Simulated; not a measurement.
Stretching the Ge1–H2 bond in GeH2 (SMILES [GeH2]) (multiplicity 1 held, fragments rigid). Energies count from the point at 1.599 Å.
Geometry at that point (charge 0, multiplicity 1):
```xyz
3

Ge     0.0066    -0.0005     0.0658
H     -0.1232    -1.1290    -1.0600
H     -0.0886     1.1454    -1.0458
```

R- and RO- levels are restricted; in cc, def2 and unpolarised 6-31G sets they are followed outwards from rest. U- levels take the lowest unrestricted solution at each point, which mixes spins at long bonds (here already at 1.599 Å, with ⟨S²⟩ = 0.22). Full CI gives the lowest state of the spin. Curves can end on different states.

Cores are frozen in the correlated methods. Filled d and f shells under p-block atoms count as core.

Run with an electronic-structure code (Gaussian basis) for Hartree–Fock, density functionals and correlated methods.

The comparison value is 289.1 kJ/mol (FCI/cc-pVDZ). Full CI is exact for the correlated electrons in its own basis alone.

### Question
Order these levels by the size of their error in the energy at R = 5.118 Å, against full CI in the same basis, smallest first: R-CCSD/cc-pVDZ, U-MP2/cc-pVDZ, R-MP2/cc-pVDZ, R-SCS-MP2/cc-pVDZ, U-CCSD/cc-pVDZ. Give each level's value less the comparison value.

### Answer
U-CCSD/cc-pVDZ (-2.6 kJ/mol), U-MP2/cc-pVDZ (-23.8 kJ/mol), R-CCSD/cc-pVDZ (27.1 kJ/mol), R-SCS-MP2/cc-pVDZ (79.4 kJ/mol), R-MP2/cc-pVDZ (119.8 kJ/mol)

At this length R-CCSD, like the restricted MP2 levels, ends too high: that is a failure of the method on a closed-shell reference, which cannot describe the broken bond, and not the bond's true energy.

Doubts at one or more of the structures used: a restricted determinant that unrestricted orbitals would lower (R-CCSD/cc-pVDZ, R-MP2/cc-pVDZ, R-SCS-MP2/cc-pVDZ); other coupled-cluster roots lie near (R-CCSD/cc-pVDZ); T1 above 0.05 (R-CCSD/cc-pVDZ, U-CCSD/cc-pVDZ); a spin-contaminated determinant (U-MP2/cc-pVDZ, U-CCSD/cc-pVDZ).

The program is a quantum-chemistry and plane-wave code.
